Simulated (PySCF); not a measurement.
C4H10O, charge +1, doublet, geometry from GFN2-xTB (a state made from the parent by changing its charge; the spin is typed, not shown lowest). Base run: PBE/STO-3G in PySCF.

PySCF was given this input:
```python
from pyscf import gto, scf, dft

mol = gto.Mole()
mol.atom = '''
    C     2.403836    0.231286    0.021046
    C     0.999326    0.786555    0.140023
    O     0.051534   -0.169319   -0.172741
    C    -1.177722   -0.200417    0.457964
    C    -2.267205   -0.680199   -0.479034
    H     2.574431   -0.499996    0.813284
    H     2.548016   -0.286616   -0.926420
    H     3.133160    1.031043    0.104024
    H     0.801190    1.271361    1.109695
    H     0.914073    1.595010   -0.619730
    H    -1.417374    0.753168    0.955759
    H    -1.109386   -0.953290    1.274422
    H    -3.185534   -0.858962    0.071535
    H    -1.975305   -1.595082   -0.993315
    H    -2.444946    0.074564   -1.247316
'''
mol.basis = 'sto-3g'
mol.charge = 1
mol.spin = 1
mol.verbose = 4
mol.build()

mf = dft.UKS(mol)
mf.xc = 'pbe'
mf.kernel()
```

The base run was repeated with changes; each row names its change, and settings that it needs were set with it.

```
change                                                           ΔE vs base (eV)  <S^2>  SCF cycles        outcome
---------------------------------------------------------------  ---------------  -----  ----------  -------------
base                                                                        0.00  0.751          10      converged
charge = 0; multiplicity = 1                                                   ?  0.000           8      converged
charge = 1; multiplicity = 4                                               11.16  3.751          11      converged
charge = 3; multiplicity = 2                                                   -      -          19  not converged
charge = 2; multiplicity = 1                                               15.65  0.000          11      converged
reference = restricted open-shell                                           0.01  0.750           9      converged
charge = 1; multiplicity = 6                                               25.72  8.751          30      converged
charge = 1; multiplicity = 4; reference = restricted open-shell                -      -          50  not converged
charge = 2; multiplicity = 3                                               16.17  2.002          15      converged
```

Q: Some entries are withheld; supply them.

A: 
- charge = 0; multiplicity = 1, ΔE vs base (eV): -6.48

Open shells are given as the SCF converged; they aren't shown to be the lowest states, and a large step between rows can be another state.

All states are at the same geometry, so the differences are vertical. Another spin state of an ion may lie lower. Anions depend strongly on diffuse functions, and one that lies above the neutral species isn't bound at this level. A row whose <S^2> is well above S(S+1) is a mixture of spin states.
